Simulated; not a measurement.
All-electron atom: Lv I in [Rn] 5f14 6d9.75 7s2 7p4 7d0.25 (fractional occupations, a model configuration). All-electron calculation, scalar-relativistic Kohn-Sham, PBEsol, spin-unpolarised, spherical densities, finite nucleus; Fermi nuclear charge, rms radius 6.12 fm (estimated from 0.836 A^(1/3) + 0.57 fm). Program: a radial shooting solver on a logarithmic mesh with Libxc functionals.

Normalised radial functions P(r) = r R(r), r in bohr:

| r | 6d |
|---|---|
| 0.002381 | 0.0004 |
| 0.003496 | 0.0010 |
| 0.005091 | 0.0026 |
| 0.007415 | 0.0066 |
| 0.01089 | 0.0165 |
| 0.01586 | 0.0385 |
| 0.02309 | 0.0831 |
| 0.0339 | 0.1596 |
| 0.04938 | 0.2449 |
| 0.07192 | 0.2544 |
| 0.1056 | 0.0571 |
| 0.1538 | -0.2741 |
| 0.2258 | -0.2918 |
| 0.3288 | 0.2323 |
| 0.4789 | 0.5025 |
| 0.7031 | -0.1648 |
| 1.024 | -0.9043 |
| 1.492 | -0.8844 |
| 2.19 | -0.4264 |
| 3.189 | -0.1129 |
| 4.645 | -0.0144 |
| 6.819 | -0.0006 |
| 9.932 | 0.0000 |
| 14.58 | 0.0000 |
| 21.24 | 0.0000 |
| 30.93 | 0.0000 |
| 45.41 | 0.0000 |
| 66.14 | 0.0000 |

6d: eigenvalue -28.772 eV, 3 radial nodes at r = 0.113, 0.285, 0.657 bohr, <r> = 1.40 bohr, 90 % of the charge inside 2.05 bohr.

The calculation behind this needed 0.41 s on one thread (processor not recorded).
